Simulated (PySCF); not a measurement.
PySCF input:

```python
from pyscf import gto, scf, dft

mol = gto.M(
    atom='''
    Si   -0.07963591   -0.12208754    0.36432648
    O     1.34571780   -0.55284788    0.02732197
    F    -1.07231551    0.68133429   -0.59101628
    ''',
    basis='def2-tzvpd',
    charge=0,
    spin=1,
    verbose=4,
)

mf = scf.UHF(mol).density_fit(auxbasis='def2-universal-jkfit')
mf.conv_tol = 1e-9
mf.max_cycle = 100
mf.max_memory = 1500
mf.kernel()
if not mf.converged:
    mf = mf.newton()
    mf.kernel(mf.make_rdm1())
for _ in range(2):
    mo, _, stable, _ = mf.stability(return_status=True)
    if stable:
        break
    mf.kernel(mf.make_rdm1(mo, mf.mo_occ))
mf.analyze()
```

**Question.** What final total energy does it print?

**Answer.** -463.34843 Eh (HF/def2-TZVPD).

It need not be the lowest isomer of its formula.
